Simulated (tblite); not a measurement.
Problem. Write a Z-matrix for `[H]/N=C\C(C)(C)[SiH2]SC` as optimised with GFN2-xTB.

Solution. 
Z-matrix in Å and degrees, rows numbered from 1:
```
C 
S   1  1.8157
Si  2  2.1400  1   98.97
C   3  1.9144  2  106.97  1  -177.88
C   4  1.5285  3  110.20  2   -61.55
C   4  1.5299  3  110.43  2    60.03
C   4  1.4946  3  104.09  2   177.78
N   7  1.2546  4  130.00  3    98.99
H   1  1.0849  2  109.60  3    60.14
H   1  1.0846  2  106.89  3   179.44
H   1  1.0849  2  109.63  3   -61.24
H   3  1.4629  2  108.80  1    62.21
H   3  1.4627  2  108.22  1   -57.31
H   5  1.0905  4  110.34  3  -174.75
H   5  1.0893  4  111.66  3   -53.97
H   5  1.0879  4  109.97  3    65.76
H   6  1.0884  4  110.40  3   -61.41
H   6  1.0899  4  110.17  3   179.09
H   6  1.0886  4  111.17  3    59.13
H   7  1.0880  4  114.49  3   -79.03
H   8  1.0189  7  115.09  4     2.20
```

Si3 (SiH2 silicon) is tetrahedral (angles from 107.0° to 111.8°). The 3 C–C bonds span 1.495 Å (C4–C7, drawn single) to 1.530 Å (C4–C6, drawn single), a spread of 0.035 Å. Of the pairs four or more bonds apart, C5···H21 is among the closest relative to their van der Waals radii: 2.56 Å, 88 % of the sum of Bondi's values. N8 (imine nitrogen) is bent (angle 115.1°).

The geometry is computed with GFN2-xTB (gas phase).

Point group: C1 (no symmetry element, even within 0.4 Å). Its GFN2-xTB frequencies are all real (lowest 38 cm⁻¹). One conformer, not necessarily the lowest (C1–S2–Si3–C4 -178°, S2–Si3–C4–C5 -62°, Si3–C4–C7–N8 99°). 3 starts were optimised and ended at 0.00, 0.57 and 0.58 kcal/mol (GFN2-xTB); the lowest of these is shown.

Wall time of the runs with 21 atoms in the input: GFN2-xTB geometry optimisation, 0.84 s; GFN2-xTB harmonic vibrations run, 1 s. They ran on one thread of Arm Neoverse V1. This isn't a like-for-like benchmark. The hosts were shared with other jobs, which can slow a run.
